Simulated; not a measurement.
Ideal-gas functions of B$_{2}$ClH$_{3}$Se (`ClBB[SeH]`) at 500 K and 1 bar, from a frequency run at PBE0-D4/def2-TZVP.

Molar mass 139.06 g/mol, point group C1 (symmetry number 1), electronic degeneracy 1, moments of inertia 36.872, 461.822, 481.181 u Å². Harmonic wavenumbers (cm⁻¹, unscaled): 60, 160, 208, 439, 580, 685, 740, 788, 825, 888, 1001, 1149, 2428, 2620, 2636.

Use S(trans) = R[1.5 ln M + 2.5 ln T − 1.1517]; rotational temperatures θ = 24.2544 K / I; S(rot) = R[ln(√π/σ · √(T³/θAθBθC)) + 1.5]; for each mode x = 1.438777 ν̃/T, S = R[x/(eˣ − 1) − ln(1 − e⁻ˣ)] and H = RT x/(eˣ − 1); 1 cm⁻¹ = 0.0119627 kJ/mol; R = 8.31446 J/(mol·K).

By hand: the entropy, in J/(mol·K).

Translation 181.1. Rotation: θ = 0.6578, 0.0525, 0.0504 K, giving 121.2. Vibration, mode by mode: 22.93, 14.84, 12.71, 6.90, 4.96, 3.90, 3.44, 3.09, 2.84, 2.46, 1.90, 1.36, 0.06, 0.04, 0.04, in all 81.5. Electronic 0.0. Sum 383.8 J/(mol·K).

By hand: H − E and G − E in kJ/mol, counted from the electronic energy.

Zero-point energy ½ × 15207 × 0.0119627 = 91.0; thermal vibration 20.6; translation, rotation and pV give 4 RT = 16.6. H − E = 128.2 kJ/mol, and G − E = 128.2 − 500 × 383.8/1000 = -63.7 kJ/mol.

Vibration gives 21 % of the entropy, 22.9 J/(mol·K) of it from the mode under 150 cm⁻¹: soft modes count most, and the harmonic formula is weakest for them. The sum counts one conformer and one mirror image; others add a mixing term.

Wall-clock times of runs on this molecule (7 atoms): PBE0-D4/def2-TZVP relaxation, 27 s; PBE0-D4/def2-TZVP vibrational analysis, 1.7 min. They ran on 2 threads of Arm Neoverse V2. The hosts were shared with other jobs. The program was a development build.
